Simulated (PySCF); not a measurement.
PySCF input for C4H7NSi, SMILES C(#C)C(=C)[SiH2]N, PBE/def2-TZVP. Coordinates come from a PBE-D3(BJ)/def2-SVP optimisation. The structure was generated by enumeration, and PubChem lists no compound with its InChIKey, so it may never have been made. Other conformers were not sampled.

```python
import numpy as np
from pyscf import gto, scf, dft, lo
from pyscf.data import radii
from pyscf.prop.polarizability import rks as pol

mol = gto.M(
    atom='''
    C    -1.20730747    2.30408920    0.63020739
    C    -1.08933993    1.10385184    0.39414463
    C    -0.83445704   -0.26083449    0.07715417
    C    -1.71674423   -1.26433162    0.33043548
    Si    0.86307080   -0.62170249   -0.72139708
    N     2.26171674   -0.12713091    0.19531474
    H    -1.34643517    3.35373906    0.84626373
    H    -2.69995933   -1.07594693    0.79360308
    H    -1.47084248   -2.30766128    0.07334360
    H     0.92636057    0.11547182   -2.02924817
    H     0.91696618   -2.11267428   -0.91623633
    H     2.44204469    0.87920349    0.25796912
    H     2.40394907   -0.55503006    1.11501075
    ''',
    basis='def2-TZVP',
    charge=0,
    spin=0,
    max_memory=1600,
    verbose=4,
)
mf = dft.RKS(mol, xc='pbe').density_fit(auxbasis='def2-universal-jkfit')
mf.grids.level = 3
mf.conv_tol = 1e-10
mf.max_cycle = 100
mf.kernel()
mf.analyze()

# [left out here: the lines that compute and print the populations, bond orders and multipoles]
```

It prints:

```
[...]
MO #205 energy= 4.17301017846432   occ= 0
MO #206 energy= 4.21256040503297   occ= 0
MO #207 energy= 4.23015625622226   occ= 0
MO #208 energy= 4.26980681701867   occ= 0
MO #209 energy= 4.29463680731753   occ= 0
MO #210 energy= 4.3077334040387    occ= 0
MO #211 energy= 4.48381908466577   occ= 0
MO #212 energy= 4.54035612935359   occ= 0
MO #213 energy= 4.60731587823306   occ= 0
MO #214 energy= 4.62994515605792   occ= 0
MO #215 energy= 4.69150387443408   occ= 0
MO #216 energy= 4.75573164453202   occ= 0
MO #217 energy= 4.78253287594162   occ= 0
MO #218 energy= 4.82513987232887   occ= 0
MO #219 energy= 4.87007422738007   occ= 0
MO #220 energy= 4.93412981137838   occ= 0
MO #221 energy= 4.937689710823     occ= 0
MO #222 energy= 5.08407296953184   occ= 0
MO #223 energy= 5.19387377560653   occ= 0
MO #224 energy= 5.38462598199165   occ= 0
MO #225 energy= 5.50937359889446   occ= 0
MO #226 energy= 6.14390202838523   occ= 0
MO #227 energy= 6.26615326005898   occ= 0
MO #228 energy= 6.58932356713612   occ= 0
MO #229 energy= 11.3174670458685   occ= 0
MO #230 energy= 21.9106530719437   occ= 0
MO #231 energy= 22.1838861558058   occ= 0
MO #232 energy= 22.4512626739718   occ= 0
MO #233 energy= 23.1764664166362   occ= 0
MO #234 energy= 31.3624408042488   occ= 0
 ** Mulliken pop on meta-lowdin orthogonal AOs  **
 ** Mulliken pop  **
pop of  0 C 1s            1.99985
pop of  0 C 2s            1.01908
pop of  0 C 3s            0.00569
pop of  0 C 4s            0.00063
pop of  0 C 5s            0.00014
pop of  0 C 2px           1.04215
pop of  0 C 2py           1.12669
pop of  0 C 2pz           1.01037
pop of  0 C 3px           0.00208
pop of  0 C 3py           0.00516
pop of  0 C 3pz           0.00187
pop of  0 C 4px           0.00099
pop of  0 C 4py           0.00168
pop of  0 C 4pz           0.00068
pop of  0 C 3dxy          0.00025
pop of  0 C 3dyz          0.00046
pop of  0 C 3dz^2         0.00062
pop of  0 C 3dxz          0.00001
pop of  0 C 3dx2-y2       0.00203
pop of  0 C 4dxy          0.00029
pop of  0 C 4dyz          0.00026
pop of  0 C 4dz^2         0.00005
pop of  0 C 4dxz          0.00001
pop of  0 C 4dx2-y2       0.00007
pop of  0 C 4f-3          0.00155
pop of  0 C 4f-2          0.00006
pop of  0 C 4f-1          0.00081
pop of  0 C 4f+0          0.00032
pop of  0 C 4f+1          0.00002
pop of  0 C 4f+2          0.00055
pop of  0 C 4f+3          0.00046
pop of  1 C 1s            1.99985
pop of  1 C 2s            0.95750
pop of  1 C 3s            0.00568
pop of  1 C 4s            0.00069
pop of  1 C 5s            0.00018
pop of  1 C 2px           0.97904
pop of  1 C 2py           1.06911
pop of  1 C 2pz           0.99554
pop of  1 C 3px           0.00226
pop of  1 C 3py           0.00491
pop of  1 C 3pz           0.00091
pop of  1 C 4px           0.00064
pop of  1 C 4py           0.00132
pop of  1 C 4pz           0.00030
pop of  1 C 3dxy          0.00058
pop of  1 C 3dyz          0.00088
pop of  1 C 3dz^2         0.00068
pop of  1 C 3dxz          0.00011
pop of  1 C 3dx2-y2       0.00170
pop of  1 C 4dxy          0.00038
pop of  1 C 4dyz          0.00019
pop of  1 C 4dz^2         0.00010
pop of  1 C 4dxz          0.00007
pop of  1 C 4dx2-y2       0.00013
pop of  1 C 4f-3          0.00135
pop of  1 C 4f-2          0.00010
pop of  1 C 4f-1          0.00076
pop of  1 C 4f+0          0.00035
pop of  1 C 4f+1          0.00004
pop of  1 C 4f+2          0.00056
pop of  1 C 4f+3          0.00050
pop of  2 C 1s            1.99985
pop of  2 C 2s            1.01751
pop of  2 C 3s            0.00333
pop of  2 C 4s            0.00259
pop of  2 C 5s            0.00036
pop of  2 C 2px           1.14021
pop of  2 C 2py           1.01271
pop of  2 C 2pz           1.02999
pop of  2 C 3px           0.00229
pop of  2 C 3py           0.00339
pop of  2 C 3pz           0.00214
pop of  2 C 4px           0.00197
pop of  2 C 4py           0.00178
pop of  2 C 4pz           0.00046
pop of  2 C 3dxy          0.00093
pop of  2 C 3dyz          0.00086
pop of  2 C 3dz^2         0.00131
pop of  2 C 3dxz          0.00158
pop of  2 C 3dx2-y2       0.00102
pop of  2 C 4dxy          0.00035
pop of  2 C 4dyz          0.00012
pop of  2 C 4dz^2         0.00023
pop of  2 C 4dxz          0.00040
pop of  2 C 4dx2-y2       0.00041
pop of  2 C 4f-3          0.00041
pop of  2 C 4f-2          0.00020
pop of  2 C 4f-1          0.00037
pop of  2 C 4f+0          0.00048
pop of  2 C 4f+1          0.00034
pop of  2 C 4f+2          0.00040
pop of  2 C 4f+3          0.00051
pop of  3 C 1s            1.99985
pop of  3 C 2s            1.04572
pop of  3 C 3s            0.00337
pop of  3 C 4s            0.00057
pop of  3 C 5s            0.00005
pop of  3 C 2px           1.07210
pop of  3 C 2py           1.08620
pop of  3 C 2pz           0.99011
pop of  3 C 3px           0.00375
pop of  3 C 3py           0.00456
pop of  3 C 3pz           0.00390
pop of  3 C 4px           0.00086
pop of  3 C 4py           0.00053
pop of  3 C 4pz           0.00064
pop of  3 C 3dxy          0.00161
pop of  3 C 3dyz          0.00051
pop of  3 C 3dz^2         0.00115
pop of  3 C 3dxz          0.00100
pop of  3 C 3dx2-y2       0.00071
pop of  3 C 4dxy          0.00004
pop of  3 C 4dyz          0.00009
pop of  3 C 4dz^2         0.00005
pop of  3 C 4dxz          0.00013
pop of  3 C 4dx2-y2       0.00047
pop of  3 C 4f-3          0.00036
pop of  3 C 4f-2          0.00015
pop of  3 C 4f-1          0.00027
pop of  3 C 4f+0          0.00033
pop of  3 C 4f+1          0.00020
pop of  3 C 4f+2          0.00035
pop of  3 C 4f+3          0.00051
pop of  4 Si 1s           1.99998
pop of  4 Si 2s           1.99956
pop of  4 Si 3s           1.03989
pop of  4 Si 4s           0.00351
pop of  4 Si 5s           0.00031
pop of  4 Si 2px          1.99979
pop of  4 Si 2py          1.99979
pop of  4 Si 2pz          1.99979
pop of  4 Si 3px          0.61945
pop of  4 Si 3py          0.81820
pop of  4 Si 3pz          0.74595
pop of  4 Si 4px          0.01045
pop of  4 Si 4py          0.00723
pop of  4 Si 4pz          0.00794
pop of  4 Si 5px          0.00143
pop of  4 Si 5py          0.00065
pop of  4 Si 5pz          0.00074
pop of  4 Si 6px          0.00017
pop of  4 Si 6py          0.00008
pop of  4 Si 6pz          0.00010
pop of  4 Si 3dxy         0.00238
pop of  4 Si 3dyz         0.00732
pop of  4 Si 3dz^2        0.01049
pop of  4 Si 3dxz         0.00655
pop of  4 Si 3dx2-y2      0.01252
pop of  4 Si 4dxy         0.00121
pop of  4 Si 4dyz         0.00131
pop of  4 Si 4dz^2        0.00160
pop of  4 Si 4dxz         0.00129
pop of  4 Si 4dx2-y2      0.00305
pop of  4 Si 4f-3         0.00059
pop of  4 Si 4f-2         0.00015
pop of  4 Si 4f-1         0.00055
pop of  4 Si 4f+0         0.00029
pop of  4 Si 4f+1         0.00029
pop of  4 Si 4f+2         0.00061
pop of  4 Si 4f+3         0.00042
pop of  5 N 1s            1.99989
pop of  5 N 2s            1.35900
pop of  5 N 3s            0.00227
pop of  5 N 4s            0.00193
pop of  5 N 5s            0.00013
pop of  5 N 2px           1.59953
pop of  5 N 2py           1.29635
pop of  5 N 2pz           1.40185
pop of  5 N 3px           0.01764
pop of  5 N 3py           0.00344
pop of  5 N 3pz           0.00631
pop of  5 N 4px           0.00116
pop of  5 N 4py           0.00058
pop of  5 N 4pz           0.00069
pop of  5 N 3dxy          0.00098
pop of  5 N 3dyz          0.00057
pop of  5 N 3dz^2         0.00135
pop of  5 N 3dxz          0.00208
pop of  5 N 3dx2-y2       0.00208
pop of  5 N 4dxy          0.00031
pop of  5 N 4dyz          0.00004
pop of  5 N 4dz^2         0.00007
pop of  5 N 4dxz          0.00034
pop of  5 N 4dx2-y2       0.00007
pop of  5 N 4f-3          0.00033
pop of  5 N 4f-2          0.00019
pop of  5 N 4f-1          0.00046
pop of  5 N 4f+0          0.00020
pop of  5 N 4f+1          0.00019
pop of  5 N 4f+2          0.00029
pop of  5 N 4f+3          0.00016
pop of  6 H 1s            0.81343
pop of  6 H 2s            0.00642
pop of  6 H 3s            0.00385
pop of  6 H 2px           0.00022
pop of  6 H 2py           0.00098
pop of  6 H 2pz           0.00024
pop of  7 H 1s            0.86326
pop of  7 H 2s            0.00504
pop of  7 H 3s            0.00272
pop of  7 H 2px           0.00058
pop of  7 H 2py           0.00009
pop of  7 H 2pz           0.00031
pop of  8 H 1s            0.86659
pop of  8 H 2s            0.00436
pop of  8 H 3s            0.00258
pop of  8 H 2px           0.00011
pop of  8 H 2py           0.00068
pop of  8 H 2pz           0.00028
pop of  9 H 1s            1.08519
pop of  9 H 2s            0.00315
pop of  9 H 3s            0.00070
pop of  9 H 2px           0.00009
pop of  9 H 2py           0.00098
pop of  9 H 2pz           0.00249
pop of  10 H 1s           1.09345
pop of  10 H 2s           0.00276
pop of  10 H 3s           0.00080
pop of  10 H 2px          0.00008
pop of  10 H 2py          0.00329
pop of  10 H 2pz          0.00011
pop of  11 H 1s           0.75139
pop of  11 H 2s           0.00496
pop of  11 H 3s           0.00381
pop of  11 H 2px          0.00131
pop of  11 H 2py          0.00068
pop of  11 H 2pz          0.00050
pop of  12 H 1s           0.75543
pop of  12 H 2s           0.00487
pop of  12 H 3s           0.00374
pop of  12 H 2px          0.00126
pop of  12 H 2py          0.00038
pop of  12 H 2pz          0.00080
 [note: PySCF takes these on meta-Lowdin orbitals]
 ** Mulliken atomic charges  **
charge of    0C =     -0.22489
charge of    1C =     -0.02641
charge of    2C =     -0.22847
charge of    3C =     -0.22014
charge of    4Si =      0.69437
charge of    5N =     -0.70048
charge of    6H =      0.17485
charge of    7H =      0.12800
charge of    8H =      0.12540
charge of    9H =     -0.09261
charge of   10H =     -0.10049
charge of   11H =      0.23736
charge of   12H =      0.23351
Dipole moment(X, Y, Z, Debye):  0.06529,  0.28245,  1.18956
Mulliken charges [-0.1758  0.0073 -0.0811 -0.2687  0.2852 -0.583   0.1622  0.1235  0.1298
 -0.0264 -0.037   0.2342  0.2299] spin [0. 0. 0. 0. 0. 0. 0. 0. 0. 0. 0. 0. 0.]
lowdin charges [-0.0961 -0.1014 -0.2848 -0.1552  0.2384 -0.2694  0.1305  0.1291  0.1295
 -0.0221 -0.0226  0.1633  0.1607] spin [0. 0. 0. 0. 0. 0. 0. 0. 0. 0. 0. 0. 0.]
meta_lowdin charges [-0.2249 -0.0264 -0.2285 -0.2201  0.6944 -0.7005  0.1749  0.128   0.1254
 -0.0926 -0.1005  0.2374  0.2335] spin [0. 0. 0. 0. 0. 0. 0. 0. 0. 0. 0. 0. 0.]
IAO charges [-0.2514 -0.0204 -0.2895 -0.2731  0.8598 -0.8228  0.2028  0.1562  0.1529
 -0.1202 -0.1288  0.2693  0.2653] spin [0. 0. 0. 0. 0. 0. 0. 0. 0. 0. 0. 0. 0.]
bond order C1-C2: Mayer 2.593, Wiberg (Lowdin) 2.839
bond order C1-C3: Mayer -0.036, Wiberg (Lowdin) 0.294
bond order C2-C3: Mayer 1.204, Wiberg (Lowdin) 1.361
bond order C1-C4: Mayer 0.126, Wiberg (Lowdin) 0.122
bond order C2-C4: Mayer 0.003, Wiberg (Lowdin) 0.273
bond order C3-C4: Mayer 1.767, Wiberg (Lowdin) 1.970
bond order C2-Si5: Mayer 0.020, Wiberg (Lowdin) 0.180
bond order C3-Si5: Mayer 0.910, Wiberg (Lowdin) 0.971
bond order C4-Si5: Mayer 0.077, Wiberg (Lowdin) 0.235
bond order Si5-N6: Mayer 1.210, Wiberg (Lowdin) 1.544
bond order C1-H7: Mayer 1.000, Wiberg (Lowdin) 0.919
bond order C2-H7: Mayer -0.025, Wiberg (Lowdin) 0.121
bond order C3-H8: Mayer 0.022, Wiberg (Lowdin) 0.108
bond order C4-H8: Mayer 0.941, Wiberg (Lowdin) 0.887
bond order C3-H9: Mayer 0.005, Wiberg (Lowdin) 0.111
bond order C4-H9: Mayer 0.940, Wiberg (Lowdin) 0.884
bond order Si5-H10: Mayer 0.938, Wiberg (Lowdin) 0.910
bond order Si5-H11: Mayer 0.929, Wiberg (Lowdin) 0.902
bond order Si5-H12: Mayer 0.024, Wiberg (Lowdin) 0.101
bond order N6-H12: Mayer 0.914, Wiberg (Lowdin) 0.949
bond order N6-H13: Mayer 0.914, Wiberg (Lowdin) 0.952
dipole / D [0.0653 0.2825 1.1896] traceless quadrupole (Buckingham) / D A [[-3.2407  3.397   3.3363]
 [ 3.397   6.7159  0.4286]
 [ 3.3363  0.4286 -3.4753]]
ESP charges [-0.5402  0.1809 -0.1255 -0.3618  0.5437 -0.9435  0.3265  0.1839  0.1589
 -0.0893 -0.0859  0.3756  0.3766]
Isotropic polarizability 85.7231737129
Polarizability anisotropy 41.0215640648
 [note: both in bohr^3. PySCF forms this anisotropy from the diagonal elements alone, so it depends on the axes; with the off-diagonal elements (xy 1.60, xz -7.56, yz 7.49) the rotation-invariant anisotropy is larger]
```

The calculation finished and met its thresholds.
